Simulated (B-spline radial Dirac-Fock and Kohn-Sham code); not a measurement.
**Ionisation cross sections of Cd⁺ by electron impact**

System: the Cd⁺ ion in the configuration [Kr] 4d10 5s1.

These are calculated numbers from a radial finite-basis atomic code; the model is the relativistic binary-encounter-Bethe (RBEB) model with Dirac-Fock orbital kinetic energies; direct ionisation only. For shells bound by less than 100 eV the term U + B of the denominator is divided by n when n is 3 or more, and by 2 for n = 1, 2 in singly charged ions. Excitation-autoionisation and multiple ionisation are left out; it is a semi-empirical estimate, least reliable for totals near the maximum.

Orbital inputs (open shells are filled statistically over j, and the NIST value is set on the highest orbital of the configuration average):

| subshell | N | B (eV) | source of B | U (eV) |
| --- | --- | --- | --- | --- |
| 1s | 2 | 26875.9 | Dirac-Fock −ε | 33778.8 |
| 2s | 2 | 4084.8 | Dirac-Fock −ε | 7214.2 |
| 2p1/2 | 2 | 3791.5 | Dirac-Fock −ε | 7159.0 |
| 2p3/2 | 4 | 3598.1 | Dirac-Fock −ε | 6467.6 |
| 3s | 2 | 806.3 | Dirac-Fock −ε | 2025.5 |
| 3p1/2 | 2 | 687.5 | Dirac-Fock −ε | 1946.9 |
| 3p3/2 | 4 | 651.9 | Dirac-Fock −ε | 1800.0 |
| 3d3/2 | 4 | 443.9 | Dirac-Fock −ε | 1662.1 |
| 3d5/2 | 6 | 436.8 | Dirac-Fock −ε | 1626.2 |
| 4s | 2 | 137.6 | Dirac-Fock −ε | 484.7 |
| 4p1/2 | 2 | 97.56 | Dirac-Fock −ε | 423.0 |
| 4p3/2 | 4 | 91.46 | Dirac-Fock −ε | 391.7 |
| 4d3/2 | 4 | 28.63 | Dirac-Fock −ε | 250.3 |
| 4d5/2 | 6 | 27.83 | Dirac-Fock −ε | 242.3 |
| 5s | 1 | 16.91 | NIST ionisation energy | 48.81 |

Inner-shell cross sections in barn (the model is not trusted for the total of d- and f-block atoms):

```tsv
T (eV)	K	L1	L2	L3	M4	M5
500	–	–	–	–	15500	27800
1000	–	–	–	–	120000	189000
2000	–	–	–	–	175000	272000
3000	–	–	–	–	178000	275000
5000	–	244	388	1060	159000	246000
10000	–	1050	1260	2940	117000	180000
15000	–	1280	1490	3370	92900	142000
20000	–	1330	1520	3400	77400	119000
30000	3.06	1280	1440	3180	59100	90600
50000	19.8	1110	1230	2690	41800	63900
100000	33.9	837	924	1990	26600	40700
200000	38.2	634	696	1490	18100	27700
300000	39.0	558	611	1310	15300	23400
1e+06	44.2	486	530	1130	12200	18700
```
